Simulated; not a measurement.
Species: Ra3+. Configuration: [Hg] 6p5.

All-electron calculation, Dirac Kohn-Sham, LDA (Slater exchange, Perdew-Wang correlation), spin-unpolarised, spherical densities, point nucleus; open shells fill j = l - 1/2 first. Program: a radial shooting solver on a logarithmic mesh with Libxc functionals.

Energy parts (Ry):
total: -50071.2242
kinetic: 60048.0224
electron-nucleus: -128010.4252
Hartree: 18747.1563
exchange-correlation: -855.9776

Orbitals (lengths in bohr, moments of r in powers of bohr; r(90%) holds 90 % of the orbital's charge):
orbital,occ.,eigenvalue (Ry),<r^4>,<r^2>,<1/r>,r(90%)
1s1/2,2,-7641.612,2.473e-07,0.0002961,113.7,0.0268
2s1/2,2,-1404.440,0.00003433,0.004397,28.47,0.0953
2p1/2,2,-1352.447,0.00001989,0.003057,28.38,0.0829
2p3/2,4,-1126.550,0.00003512,0.004229,21.64,0.0957
3s1/2,2,-349.6186,0.001228,0.02845,10.39,0.232
3p1/2,2,-326.0240,0.001050,0.02567,10.30,0.224
3p3/2,4,-274.6094,0.001591,0.03187,8.519,0.248
3d3/2,4,-236.6006,0.001020,0.02406,8.424,0.223
3d5/2,6,-225.9360,0.001151,0.02572,8.050,0.229
4s1/2,2,-87.04246,0.02566,0.1336,4.444,0.493
4p1/2,2,-76.57685,0.02647,0.1341,4.333,0.498
4p3/2,4,-63.46779,0.03897,0.1631,3.717,0.548
4d3/2,4,-46.61235,0.04227,0.1649,3.533,0.561
4d5/2,6,-44.17803,0.04718,0.1744,3.401,0.577
4f5/2,6,-22.08981,0.05618,0.1749,3.112,0.602
4f7/2,8,-21.48444,0.05937,0.1799,3.063,0.610
5s1/2,2,-19.53390,0.5066,0.5988,1.933,1.04
5p1/2,2,-15.63324,0.6309,0.6616,1.818,1.10
5p3/2,4,-12.73406,0.9475,0.8100,1.592,1.21
5d3/2,4,-7.08274,1.824,1.088,1.355,1.43
5d5/2,6,-6.67095,2.070,1.158,1.307,1.48
6s1/2,2,-4.28293,13.08,3.027,0.8002,2.34
6p1/2,2,-3.21353,21.28,3.823,0.7054,2.65
6p3/2,3,-2.75003,32.51,4.737,0.6228,2.94

The highest occupied level is 6p3/2 at -37.416 eV. The density falls to 0.001 e/bohr^3 at r = 3.72 bohr.

Run on one thread of a shared host, so times are rough (Intel(R) Xeon(R) Platinum 8488C): 0.2 s of CPU time, 0.22 s wall, 15 iterations on 2546 mesh points.
